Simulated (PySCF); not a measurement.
Species: [Mo(NMe)Cl5]2-, CH₃Cl₅MoN (charge -2 and doublet state).
Cartesian coordinates in Å at the PBE0-D3(BJ)/def2-SVP level; atoms count from 1:
```
atom  x, y, z in Å
Mo1    0.1118    0.1623   -1.0991
N2     0.3430    0.3455    0.5891
C3     0.0303   -0.0349    1.8989
H4    -1.0665    0.0601    2.0380
H5     0.2946   -1.1049    2.0271
H6     0.5591    0.5703    2.6620
Cl7   -0.6337   -0.5305   -3.3623
Cl8    2.4172    0.2037   -1.8652
Cl9   -2.3110    0.0913   -0.5104
Cl10  -0.0771    2.5109   -1.7329
Cl11   0.3324   -2.2738   -0.6451
```

Method used: PySCF, PBE0-D3(BJ)/def2-SVP geometry optimisation, gas phase, def2 core potentials past Kr.

Problem. Which atoms are bound to Mo1, and at what distances?

Solution. 6 atoms: N2 1.714 Å, Cl8 2.430 Å, Cl10 2.440 Å, Cl7 2.482 Å, Cl11 2.488 Å, Cl9 2.494 Å. The nearest atom not counted as bound is C3, at 3.01 Å.

Problem. List the angles at Mo1.

Solution. 
```
        angle  degrees  distance of the outer atoms (Å)
Cl10–Mo1–Cl11    175.4                             4.92
  Cl8–Mo1–Cl9    175.2                             4.92
   N2–Mo1–Cl7    165.6                             4.16
   N2–Mo1–Cl8    100.4                             3.22
  N2–Mo1–Cl10     99.4                             3.20
 Cl9–Mo1–Cl11     90.9                             3.55
 Cl9–Mo1–Cl10     90.8                             3.51
 Cl7–Mo1–Cl10     90.5                             3.50
  Cl7–Mo1–Cl8     90.1                             3.48
 Cl8–Mo1–Cl11     89.4                             3.46
 Cl8–Mo1–Cl10     88.6                             3.40
 Cl7–Mo1–Cl11     85.4                             3.37
  Cl7–Mo1–Cl9     85.2                             3.37
  N2–Mo1–Cl11     85.0                             2.90
   N2–Mo1–Cl9     84.4                             2.88
```

Problem. What is the shape at Mo1?

Solution. Distorted octahedral: the three widest angles are 175.4°, 175.2° and 165.6°, the others run from 84.4° to 100.4°. The Mo–Cl distances aren't all alike: 2.430 to 2.494 Å.

Problem. What are the other bond lengths?

Solution. N2–C3 1.399 Å; C3–H4, C3–H5, C3–H6 1.109 Å.

Problem. Give some angles away from the centre.

Solution. Mo1–N2–C3 149.6°.

Problem. What are the rotational constants (commonest isotopes, rigid rotor)?

Solution. A = 657.3, B = 616.3, C = 562.0 MHz: an asymmetric top.

Point group: near Cs, missed by 0.09 Å at most; the miss may be what the optimiser left on a soft mode. Charge -2, doublet. ⟨S²⟩ = 0.773 (exact for a doublet: 0.75). Whether so highly charged an anion holds all its electrons in the gas phase wasn't checked; a finite basis holds them in any case. No counter-ion or solvent screens the charge of this multiply charged ion. Whether it is a minimum is left open (no frequencies).

Neither the SCF state along the optimisation nor the shape of the open-shell metal species was proved the lowest: other solutions of the same spin, or a structure of lower symmetry, can lie below.

The PBE0-D3(BJ)/def2-SVP geometry optimisation behind this (11 atoms in its input) took 8.6 min (wall time) on one thread (processor not recorded).
